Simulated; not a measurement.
Reaction (substitution at a C–Sn bond): `O=[CH][SnH3]` + `O=CO` → `O=COC=O` + `[SnH4]`

Gas-phase electronic energies from the program, PBE0-D4/def2-TZVP geometries. CBS: MP2 limit from def2 TZ/QZ plus the TZ coupled-cluster correction, frozen cores. This one scheme is used for every species. Functionals use def2-TZVPP. B3LYP here is the variant with VWN-RPA as its local correlation; programs differ in this. HSE06 is defined as in plane-wave codes. Elements past krypton have def2 core potentials. For Sn outer-core shells are correlated without core-valence functions, which leaves a few kJ/mol of doubt a bond. One conformer a species, not always the lowest.

**Question.** Is it downhill or uphill in electronic energy at CCSD(T)/CBS, and by how much? (Estimate.)

**Answer.** Computed: Nearly level: ΔE = -2.3 kJ/mol.

**Question.** What do these levels give: r2SCAN0-D4, HSE06-D4, BHLYP-D4, CAM-B3LYP-D4, revPBE, BLYP, B3LYP, CAM-B3LYP, HF/def2-SVP, CCSD(T)/def2-SVP, HF/def2-QZVPP, MP2/def2-QZVPP? (Estimate.)

**Answer.** The program gave: r2SCAN0-D4 -14.1, HSE06-D4 -8.6, BHLYP-D4 -11.8, CAM-B3LYP-D4 -14.5, revPBE -0.5, BLYP -2.2, B3LYP -6.8, CAM-B3LYP -14.4, HF/def2-SVP -34.5, CCSD(T)/def2-SVP -29.6, HF/def2-QZVPP -19.3, MP2/def2-QZVPP -5.6 kJ/mol.

**Question.** What do rigid-rotor, harmonic-oscillator terms from PBE0-D4/def2-TZVP frequencies (298.15 K, 1 bar) make of the CCSD(T)/CBS value? (An estimate is asked.)

**Answer.** The calculation gave: ΔZPE = -6.3 kJ/mol, ΔH = -9.2 kJ/mol, ΔS = -42 J/(mol·K), ΔG = +3.4 kJ/mol. Modes under 50 cm⁻¹ make the entropy rough.

Largest T1 diagnostic among the species: 0.017.

In def2-TZVPP, CCSD(T) changes the Hartree–Fock value by +9.5 kJ/mol (the triples alone add −0.1 kJ/mol) and MP2 changes it by +9.4 kJ/mol. At CCSD(T), def2-SVP lies −27.3 kJ/mol from the extrapolated value and def2-TZVPP −8.0 kJ/mol.

Wall times of runs on species here (5 to 7 atoms): PBE0-D4/def2-TZVPP single point (4 runs), 0.6 to 2.5 s each on 2 threads; CAM-B3LYP-D4/def2-TZVPP single point (4 runs), 0.77 to 2.8 s each on 2 threads; PBE0-D4/def2-TZVP relaxation (4 runs), 2.6 s to 1.7 min each on 2 threads; CCSD(T)/def2-QZVPP single point (2 runs), 3.9 s to 8 min each on 2 threads, plus one NVIDIA H100 GPU for one of the runs. They ran on various AMD EPYC and Arm Neoverse processors. The hosts and some GPUs were shared with other jobs. The program was a development build.
